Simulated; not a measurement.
Species: Cf3+. Configuration: [Rn] 5f9 (the NIST ground configuration). Calculated with a radial shooting solver on a logarithmic mesh with Libxc functionals: scalar-relativistic Kohn-Sham, TASK exchange with Perdew-Wang LDA correlation, spin-polarised, spherical densities, finite nucleus; open shells are filled with parallel spins first (spin-orbit coupling, left out, can overturn this in heavy ions); meta-GGA in the generalised Kohn-Sham scheme; Fermi nuclear charge, rms radius 5.84 fm (estimated from 0.836 A^(1/3) + 0.57 fm).

Local quantities along the radius. ELF = 1/(1 + alpha^2) is the electron localisation function; alpha = (tau - tau_W)/tau_unif compares the Pauli kinetic energy density with that of the uniform gas (summed over spins). tau is taken from the large components.

r (bohr),ELF,alpha
0.001529,0.999,0.02636
0.001794,0.999,0.02994
0.002089,0.999,0.03431
0.002451,0.998,0.04031
0.002854,0.998,0.04791
0.003349,0.997,0.05881
0.00393,0.995,0.07418
0.004575,0.991,0.09510
0.005369,0.984,0.1276
0.00625,0.971,0.1743
0.007334,0.941,0.2505
0.008607,0.879,0.3710
0.01002,0.770,0.5467
0.01176,0.603,0.8115
0.01369,0.447,1.113
0.01606,0.350,1.363
0.01885,0.344,1.380
0.02195,0.421,1.172
0.02575,0.559,0.8886
0.02998,0.679,0.6880
0.03518,0.743,0.5889
0.04096,0.732,0.6056
0.04806,0.632,0.7630
0.0564,0.463,1.077
0.06566,0.356,1.345
0.07706,0.392,1.245
0.08971,0.542,0.9186
0.1053,0.678,0.6890
0.1235,0.689,0.6714
0.1438,0.554,0.8971
0.1688,0.351,1.360
0.1965,0.341,1.391
0.2306,0.539,0.9241
0.2684,0.692,0.6667
0.315,0.697,0.6588
0.3696,0.538,0.9264
0.4303,0.330,1.425
0.505,0.339,1.397
0.5879,0.544,0.9153
0.6899,0.641,0.7488
0.8096,0.574,0.8617
0.9425,0.471,1.060
1.106,0.440,1.127
1.288,0.497,1.005
1.511,0.562,0.8837
1.773,0.551,0.9033
2.064,0.443,1.121
2.422,0.244,1.762
2.82,0.080,3.400
3.309,0.013,8.620
3.853,0.001,25.89
4.521,0.000,103.8
5.306,0.000,515.9

On this mesh the ELF has minima near r = 0.019, 0.066, 0.20, 0.43, 1.1 bohr, which separate the shells, and maxima near 0.035 (0.74), 0.12 (0.69), 0.31 (0.70), 0.69 (0.64), 1.5 (0.56).

Self-consistent cycle (total energy in hartree, residual of the potential): 1: -32878.35252, 3e+01; 2: -32905.66312, 1e+01; 3: -32912.52661, 3e+00; 4: -32912.97795, 9e-01; 5: -32913.11059, 3e-01; 6: -32913.17863, 6e-02; 7: -32913.18025, 4e-03; 8: -32913.18021, 2e-03; 9: -32913.18019, 7e-04; 10: -32913.18018, 3e-04; 11: -32913.18018, 1e-04; 12: -32913.18018, 3e-05; 13: -32913.18018, 2e-06.

Timing: the run behind this took 0.47 s of wall time on one thread (processor not recorded).
